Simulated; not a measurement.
The numbers below are computed, except where a source is named.
Neutral actinium inside a hard spherical wall (all orbitals vanish at R), configuration held at [Rn] 6d1 7s2 and not refilled when levels cross. Level of theory: scalar-relativistic Kohn-Sham, PBE, spin-polarised, spherical densities, point nucleus; open shells are filled with parallel spins first (spin-orbit coupling, left out, can overturn this in heavy ions) (a radial shooting solver on a logarithmic mesh with Libxc functionals). Eigenvalues in eV for spin up, with the zero of energy where the potential of the charges vanishes at infinity; a dash marks a level that is unbound or too diffuse for the functional's potential to be trusted. A positive occupied level is held by the wall or, in an anion where self-interaction has pushed it up, behind a barrier. The pressure on the wall is -dE/dV.

R (bohr)  E (hartree)  kinetic (hartree)    e(6s)    e(6p)   e(7s)   e(6d)  e(7p, empty)  e(7d, empty)  pressure (GPa)
free      -25703.8815          29867.714  -40.625  -20.233  -4.112  -2.441        -1.277             -               0
20        -25703.8815          29867.714  -40.625  -20.233  -4.112  -2.441        -1.276         0.583        < 0.0001
15        -25703.8815          29867.714  -40.620  -20.229  -4.109  -2.437        -1.257         1.031        0.000319
5         -25703.4043          29869.908  -35.131  -15.178   3.724   3.293        11.962        27.055            47.7
3         -25697.6019          29892.458  -15.879    5.893  60.470  34.684        85.579        123.10            2580
2.5       -25689.3077          29921.382    2.341   29.085  121.82  68.369        157.78        208.06            9820
2         -25665.0669          30001.360   50.274   90.501  266.21  150.35        320.91        390.30           48700

Time and hardware: 7 timed runs behind this needed 0.32 to 0.43 s of wall time each (median 0.39 s), on one thread (processor not recorded).
